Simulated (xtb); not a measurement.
C$_{5}$H$_{11}$N$_{2}$, charge -2, doublet, at a GFN2-xTB geometry of the parent state (a state made from the parent by changing its charge; the spin is typed, not shown lowest); GFN2-xTB (xtb).

The xtb input:
```
$ xtb mol.xyz --gfn 2 --chrg -2 --uhf 1 --json

# file mol.xyz
18

C      2.54633656     0.34613736     0.04126230
C      1.01659727     0.59806744    -0.13674803
N      0.45094667     1.49651782    -0.70529373
N      0.36602343    -0.57276357     0.63718732
C     -1.03838185    -0.79589937     0.39669959
C     -1.80856950     0.44788034     0.83386891
C     -1.35572873    -1.09781319    -1.08108936
H      2.78656341     0.17722451     1.09263820
H      2.86783606    -0.52840364    -0.53383155
H      3.09633348     1.21632692    -0.31724544
H      0.89088290    -1.42013345     0.42737675
H     -1.36062988    -1.67035360     1.00641352
H     -1.35494912     1.27273857     0.27573907
H     -1.67252320     0.62004679     1.89963496
H     -2.87248598     0.35556613     0.61307309
H     -2.42631140    -1.23372109    -1.23984936
H     -1.00079041    -0.24767044    -1.65952531
H     -0.83423889    -1.99813603    -1.41163928
```

Write the output that xtb gives for this input, abridged.


```
   ID    Z sym.   atoms
    1    6 C      1, 2, 5-7
    2    7 N      3, 4
    3    1 H      8-18

           -------------------------------------------------
          |                Calculation Setup                |
           -------------------------------------------------

           -------------------------------------------------
          |                 G F N 2 - x T B                 |
           -------------------------------------------------

          ...................................................
          :                      SETUP                      :
          :.................................................:
          :  # basis functions                  39          :
          :  # atomic orbitals                  39          :
          :  # shells                           25          :
          :  # electrons                        43          :
          :  max. iterations                   250          :
          :  Hamiltonian                  GFN2-xTB          :
          :  restarted?                      false          :
          :  GBSA solvation                  false          :
          :  PC potential                    false          :
          :  electronic temp.          300.0000000     K    :
          :  accuracy                    1.0000000          :
          :  -> integral cutoff          0.2500000E+02      :
          :  -> integral neglect         0.1000000E-07      :
          :  -> SCF convergence          0.1000000E-05 Eh   :
          :  -> wf. convergence          0.1000000E-03 e    :
          :  Broyden damping             0.4000000          :
          :  net charge                         -2          :
          :  unpaired electrons                  1          :
          ...................................................

 iter      E             dE          RMSdq      gap      omega  full diag
   1    -22.1245236 -0.221245E+02  0.383E+00    4.49       0.0  T
   2    -22.3524621 -0.227939E+00  0.182E+00    1.57       1.0  T
   3    -22.3554523 -0.299013E-02  0.116E+00    1.36       1.0  T
   4    -22.3556519 -0.199577E-03  0.266E-01    1.11       1.0  T
   5    -22.3559738 -0.321951E-03  0.901E-02    1.18       1.0  T
   6    -22.3560061 -0.323192E-04  0.378E-02    1.18       1.0  T
   7    -22.3560094 -0.331255E-05  0.128E-02    1.19       1.8  T
   8    -22.3560097 -0.239982E-06  0.337E-03    1.19       7.0  T
[...]
         :: total energy             -22.051778647963 Eh    ::
[...]

 ---------------------------------------------------------------------------
     #   Z sym  total        # sym  WBO       # sym  WBO       # sym  WBO
 ---------------------------------------------------------------------------
     1   6 C    3.848 --    10 H    0.983     8 H    0.961     9 H    0.940
                             2 C    0.855
     2   6 C    3.478 --     3 N    1.852     1 C    0.855     4 N    0.677
     3   7 N    2.234 --     2 C    1.852     4 N    0.125
     4   7 N    2.894 --     5 C    1.039    11 H    0.951     2 C    0.677
                             3 N    0.125
     5   6 C    3.983 --     4 N    1.039     6 C    1.002     7 C    0.961
                            12 H    0.943
     6   6 C    3.975 --     5 C    1.002    14 H    0.989    15 H    0.981
                            13 H    0.927
     7   6 C    3.980 --    18 H    0.987    16 H    0.977    17 H    0.974
                             5 C    0.961
     8   1 H    0.985 --     1 C    0.961
     9   1 H    0.980 --     1 C    0.940
    10   1 H    0.991 --     1 C    0.983
    11   1 H    1.000 --     4 N    0.951
    12   1 H    0.987 --     5 C    0.943
    13   1 H    0.991 --     6 C    0.927
    14   1 H    0.999 --     6 C    0.989
    15   1 H    0.996 --     6 C    0.981
    16   1 H    0.996 --     7 C    0.977
    17   1 H    0.996 --     7 C    0.974
    18   1 H    0.999 --     7 C    0.987
 ---------------------------------------------------------------------------

Topologies differ in total number of bonds
Writing topology from bond orders to xtbtopo.mol

molecular dipole:
                 x           y           z       tot (Debye)
 q only:       -2.356      -1.744       0.558
   full:       -2.003      -2.635       0.658       8.578
molecular quadrupole (traceless):
                xx          xy          yy          xz          yz          zz
 q only:      -10.034      -7.236       0.357       1.557       5.228       9.677
  q+dip:       -5.381      -6.843      -2.142       1.264       6.607       7.523
   full:       -5.173      -6.946      -2.042       1.339       6.762       7.215

           -------------------------------------------------
          | TOTAL ENERGY              -22.051778647963 Eh   |
          | GRADIENT NORM               0.233254919092 Eh/α |
          | HOMO-LUMO GAP               1.191426804881 eV   |
           -------------------------------------------------

normal termination of xtb
```
